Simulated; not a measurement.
# A barrier at the coupled-cluster level

Start structure (C₂H₉AlS, closed shell), relaxed at PBE0-D4/def2-TZVP:

```
13
angstrom
Al 0.3950 0.1383 0.1573
S 2.0417 1.3457 -0.6701
C -1.2127 1.0449 0.7891
C 0.7659 -1.7615 0.3798
H -0.3467 -0.0689 -2.2336
H -0.9395 -0.4504 -1.9727
H 1.3777 2.5085 -0.5603
H -1.0698 1.4022 1.8147
H -1.4655 1.9161 0.1788
H -2.0789 0.3770 0.8006
H 1.1381 -1.9616 1.3904
H -0.1319 -2.3719 0.2453
H 1.5266 -2.1182 -0.3194
```

The step: C₂H₇AlS ([CH3][Al]([CH3])[SH]) + H₂ → C₂H₇Al ([CH3][AlH][CH3]) + H₂S (still joined by a long Al–S bond); bonds formed: Al1–H6, S2–H5; bonds broken: H5–H6; bonds weakened to dative contacts: Al1–S2. Computed with an electronic-structure code (basis: def2-TZVPP and def2-QZVPP); correlated methods freeze the cores. Extrapolation: Hartree–Fock as exp(−7.88 √X), correlation as X^−2.97. Energies below are by CCSD(T) at an estimated basis limit (MP2 extrapolated from triple and quadruple zeta, plus CCSD(T) − MP2 in triple zeta).

What are the electronic barrier and the energy of the step, from the start structure to the end structure? (An estimate is asked for; the value comes from the calculation.)

Computed: Barrier 1.219 eV; step energy 0.699 eV (uphill); reverse barrier, their difference, 0.519 eV. Barrier and step energy count from the start structure, the reverse barrier from the end structure.

The saddle point: One imaginary mode of 829i cm⁻¹.
```csv
pair,start (Å),saddle (Å),end (Å)
Al1–H6,2.58,1.70,1.61
S2–H5,3.19,1.55,1.34
Al1–S2,2.20,2.46,2.58
H5–H6,0.75,1.22,3.14
```

Zero-point energy (harmonic, PBE0-D4): ZPE is 2.535 eV at the start and 2.556 eV at the saddle, so the barrier goes from 1.219 to 1.238 eV.

T1 diagnostic: at most 0.011.

Labels in which every atom is bracketed show which atoms are joined, not bond orders.

For scale, one of the runs: CCSD(T)/def2-TZVPP, 272 basis functions, launched by `dft run in.yaml --threads 4 --pin off --events-out ev --progress --plain --max-ram 9574MiB`. Hardware: 4 CPU threads of an Arm Neoverse V2, shared host. Wall time 2.2 min; peak host memory 6.8 GiB.
